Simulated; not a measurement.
Values are calculated unless marked as measured or tabulated.
Md XXXVII, 65 electrons, occupied as [Kr] 4d10 4f14 5s2 5p3 (the NIST ground configuration). Code: a radial shooting solver on a logarithmic mesh with Libxc functionals. Model: non-relativistic Kohn-Sham, PBE, spin-polarised, spherical densities, point nucleus; open shells are filled with parallel spins first (spin-orbit coupling, left out, can overturn this in heavy ions); relativity is left out, which matters for an element this heavy. Some entries of the table are withheld. Estimate them.

orbital,occ.,eigenvalue (hartree),r(max) (bohr)
1s up,1,-4524.785,0.009938
1s down,1,-4524.742,0.009938
2s up,1,-835.0109,0.05362
2s down,1,-834.9899,0.05362
2p up,3,-811.8291,0.04145
2p down,3,-811.7931,0.04145
3s up,1,-247.6637,0.1439
3s down,1,-247.6389,0.1439
3p up,3,-236.1196,0.1345
3p down,3,-236.0884,0.1346
3d up,5,-214.5992,0.1044
3d down,5,-214.5688,0.1044
4s up,1,-94.63187,0.3083
4s down,1,-94.57755,0.3083
4p up,3,-89.10236,0.3039
4p down,3,-89.04423,0.3039
4d up,5,-78.77576,0.2895
4d down,5,-78.71660,0.2896
4f up,7,-64.41452,(1)
4f down,7,-64.35927,(2)
5s up,1,-48.21399,0.5877
5s down,1,-47.88824,0.5867
5p up,3,-45.69550,0.5945
5p down,0,-45.37120,0.5936

Answer. 
(1) 4f up r(max) (bohr): 0.2395
(2) 4f down r(max) (bohr): 0.2395

Timing: the run behind this took 0.2 s (wall time) on one thread (processor not recorded).
